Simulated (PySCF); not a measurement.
Ga2(mu-F)2(F)4 (F6Ga2), SMILES [Ga]([F])([F])[F].[F][Ga]([F])[F] (of the two monomers; the molecule is their bridged dimer), neutral, multiplicity 1. Atoms are numbered in the order given.

```xyz
8

Ga     0.0000     0.0000     1.4740
Ga     0.0000     0.0000    -1.4740
F     -1.2246     0.0000     0.0000
F      0.0000    -1.5481     2.2489
F      0.0000     1.5481     2.2489
F      1.2246     0.0000     0.0000
F      0.0000    -1.5481    -2.2489
F      0.0000     1.5481    -2.2489
```
Charge 0, spin multiplicity 1.

Coordinates come from a B3LYP-D3(BJ)/def2-SVP optimisation. The isomer is the one that the SMILES or the coordinates give; other isomers of the formula were not compared.

These are B3LYP-D3(BJ)/def2-SVP (PySCF) values and carry that method's errors.

Frequencies are harmonic and unscaled.

Question: List the normal modes with their intensities. (An estimate is asked for; the answer gives what the named calculation found.)

Answer: 
```tsv
mode	ν (cm⁻¹)	IR (km/mol)	moving atoms (share of kinetic energy)
1	46	1.4	F 100 %
2	79	0.0	F 100 %
3	120	0.0	F 65 %, Ga 35 %
4	139	0.0	F 91 %, Ga 9 %
5	166	0.0	F 100 %
6	166	0.0	Ga 54 %, F 46 %
7	169	50.2	F 81 %, Ga 19 %
8	172	79.7	F 81 %, Ga 19 %
9	256	41.8	F 86 %, Ga 14 %
10	263	0.0	Ga 70 %, F 30 %
11	404	0.0	F 94 %
12	462	107.7	F 74 %, Ga 26 %
13	499	204.8	F 83 %, Ga 17 %
14	526	0.0	F 93 %
15	694	81.4	F 91 %, Ga 9 %
16	708	0.0	F 87 %, Ga 13 %
17	782	0.0	F 70 %, Ga 30 %
18	787	144.3	F 69 %, Ga 31 %
```
